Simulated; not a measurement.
Results of a calculation; reference values are marked as such.
All-electron atom: Fm XXIII in [Xe] 4f14 5d10.

Level of theory: scalar-relativistic Kohn-Sham, SCAN, spin-polarised, spherical densities, finite nucleus; meta-GGA in the generalised Kohn-Sham scheme; Fermi nuclear charge, rms radius 5.89 fm (estimated from 0.836 A^(1/3) + 0.57 fm) (a radial shooting solver on a logarithmic mesh with Libxc functionals).

Energy parts (hartree):
| part | energy |
|---|---|
| total | -34537.2290 |
| kinetic | 42235.9514 |
| electron-nucleus | -87404.9290 |
| Hartree | 11163.0177 |
| exchange-correlation | -531.2691 |

Orbitals (lengths in bohr, moments of r in powers of bohr; <r^-3> diverges for s and p1/2):
orbital  occ.  eigenvalue (hartree)      <r>  <1/r>  <r^-3>       <r^4>
1s          2             -5263.313  0.01200  143.8       -   1.240e-07
2s          2             -1033.866  0.05030  33.98       -  0.00001622
2p          6             -834.5950  0.04811  26.92   68370  0.00001626
3s          2             -282.5796   0.1300  12.41       -   0.0005691
3p          6             -228.1238   0.1363  10.46   17170   0.0007296
3d         10             -186.7144   0.1247  9.591    1749   0.0005724
4s          2             -89.31919   0.2787  5.447       -     0.01093
4p          6             -71.49038   0.3035  4.687    4750     0.01582
4d         10             -55.60692   0.3133  4.230   450.5     0.01932
4f         14             -39.66272   0.3021  3.895   104.4     0.01913
5s          2             -34.22763   0.5566  2.563       -      0.1636
5p          6             -28.27737   0.6190  2.224    1321      0.2525
5d         10             -22.43067   0.6825  1.957   116.9      0.3856

The highest occupied level is 5d at -610.37 eV. Summed over all electrons, <r^2> = 12.28 bohr^2, which gives a Langevin (diamagnetic) susceptibility term of -9.72 x 10^-6 cm^3/mol. The electron density at the nucleus is 1.367e+07 e/bohr^3 (large components only). For comparison, the ionisation energy in NIST's Atomic Spectra Database is 616 eV (theoretical). In exact Kohn-Sham theory the highest level is minus the ionisation energy, but local and semilocal functionals leave it too shallow, through self-interaction and a potential that decays too fast; potentials with the right tail come closer.

Beside tabulated values, note that scalar-relativistic runs lack spin-orbit coupling.

Timing: the calculation behind this took 0.25 s on one thread (processor not recorded).
